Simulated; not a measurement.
Results of a calculation; reference values are marked as such.
Species: the neptunium ion Np+. Configuration: [Rn] 5f4 6d(up 1, down 0) 7s1. Code: a radial shooting solver on a logarithmic mesh with Libxc functionals. Model: non-relativistic Kohn-Sham, BLYP, spin-polarised, spherical densities, point nucleus; open shells are filled with parallel spins first (spin-orbit coupling, left out, can overturn this in heavy ions); relativity is left out, which matters for an element this heavy.

Radial electron density D(r) = 4 pi r^2 rho(r):

```
   r/bohr * D(r) (the largest magnitude, 171, reaches the edge; | marks zero)
0.0008689 | *
 0.001197 |  *
 0.001648 |    *
 0.002269 |       *
  0.00315 |            *
 0.004338 |                   *
 0.005974 |                           *
 0.008228 |                                  *
  0.01133 |                                      *
   0.0156 |                                     *
  0.02149 |                                   *
  0.02959 |                                         *
  0.04075 |                                                    *
  0.05612 |                                                      *
  0.07728 |                                               *
   0.1073 |                                                   *
   0.1477 |                                                  *
   0.2035 |                                   *
   0.2802 |                                       *
   0.3859 |                             *
   0.5314 |             *
   0.7318 |           *
    1.008 |      *
    1.388 |   *
    1.911 | *
    2.653 |*
    3.654 *
    5.032 *
    6.929 *
    9.542 *
```

D(r) has 5 maxima, at r = 0.0122, 0.0502, 0.125, 0.299, 0.660 bohr, and minima at 0.0206, 0.0831, 0.219, 0.619 bohr, inside which lie 1.90, 11.45, 30.93, 63.07 electrons.

The calculation behind this took 0.28 s of wall time on one thread (processor not recorded).
